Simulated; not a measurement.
The same path of CH4F2Si + ClH (10 atoms, charge 0, multiplicity 1) was run twice with different band settings. Lost on the way: Si1–C2, H6–Cl7. Made: Si1–Cl7, C2–H6.

Level of theory: RKS PBE0-D4/def2-SVP.

Relaxed end points:

```xyz
10
Properties=species:S:1:pos:R:3
Si -0.822 -0.212 -0.593
C 0.771 -0.977 -0.079
F -1.236 -0.703 -2.075
F -0.610 1.405 -0.719
H -1.982 -0.433 0.301
H 0.099 2.217 0.921
Cl 0.464 2.099 2.156
H 0.665 -2.066 0.046
H 1.549 -0.788 -0.835
H 1.102 -0.543 0.877
```

```xyz
10
Properties=species:S:1:pos:R:3
Si -1.781 0.582 -0.382
C 1.723 -0.603 0.306
F -1.658 -1.009 -0.213
F -0.719 1.035 -1.496
H -3.141 0.929 -0.823
H 1.658 0.000 1.223
Cl -1.311 1.473 1.381
H 0.935 -1.367 0.317
H 1.585 0.047 -0.568
H 2.707 -1.088 0.254
```

Common settings: spring 5.0 eV/Å²; optimiser quadratic models (default); start path through a guess of the saddle point; force threshold 0.05 eV/Å; iteration limit 60; end points relaxed.

| run | movable images | climbing image |
| --- | --- | --- |
| 1 | 7 | yes |
| 2 | 8 | no |

Question: What does each run give, and how far can it be trusted?

Answer: Run 1: converged after 14 iterations, highest image 1.768 eV above the first end. Neighbouring images differ by up to 1.3 eV, so the band resolves the path poorly. A vibrational analysis at the climbing image gives one clearly imaginary mode, 669i cm⁻¹: a first-order saddle point.
Run 2: converged after 14 iterations, highest image 1.521 eV above the first end. No image climbed, so the highest image needn't sit at the top of the path.
The orbitals stay closed-shell, which can raise the energy where a bond breaks towards radicals; this wasn't checked here.

Wall time of the runs: PBE0-D4/def2-SVP relaxation (2 runs, 10 atoms), 44 to 48 s each; PBE0-D4/def2-SVP vibrational analysis, 1.9 min; PBE0-D4/def2-SVP path search (2 runs, 10 atoms), 4.6 to 5.2 min each. They ran on 2 threads of Intel Xeon Platinum 8259CL (Skylake/Cascade Lake). The times give a sense of scale, and aren't a controlled comparison. The hosts were shared, so the times are rough. The program was a development build.
